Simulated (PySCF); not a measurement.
Consider tetrahydrofuran-2-carbaldehyde, `O=C[C@@H]1CCCO1` (C5H8O2). Atom numbers as in the mapped SMILES `[O:1]=[CH:2][C@@H:3]1[CH2:4][CH2:5][CH2:6][O:7]1`. These are map numbers, not IUPAC locants.

Level of theory: M06-2X/def2-TZVP single points in PySCF, grid level 3; every species was optimised with PBE0-D3(BJ)/def2-SVP. Thermal corrections: GFN2-xTB frequencies, unscaled, ideal gas at 298.15 K and 1 bar, quasi-RRHO entropy. These were taken at the GFN2-xTB minima.

Task: Rank these bonds by dissociation enthalpy, weakest first.
A. C6–H
B. C2–H
C. C5–H
D. C3–H

Result: D (317 kJ/mol), B (373 kJ/mol), A (390 kJ/mol), C (406 kJ/mol).

Not ranked, since the method can't order them against a listed neighbour: C2–C3 (329 kJ/mol).

Task: For C6–H, what are ΔE (electronic) and ΔG(298 K) of the homolysis?

Result: ΔE = 420 and ΔG = 355 kJ/mol, beside ΔH = 390 kJ/mol. The radicals are `O=C[C@@H]1CC[CH]O1` and H•.

Caveats: the order of C3–H and C2–C3 (ΔE differs by -5, ΔH by -12, ΔG by 8 kJ/mol) hangs on zero-point and thermal terms; radicals beside a multiple bond are drawn in one resonance form, and their spin spreads.

The PySCF run behind this (15 atoms in its input) took 20 min of wall time on one thread of Arm Neoverse V1, with a peak memory of 0.87 GiB. The host was shared with other jobs, which can slow a run.
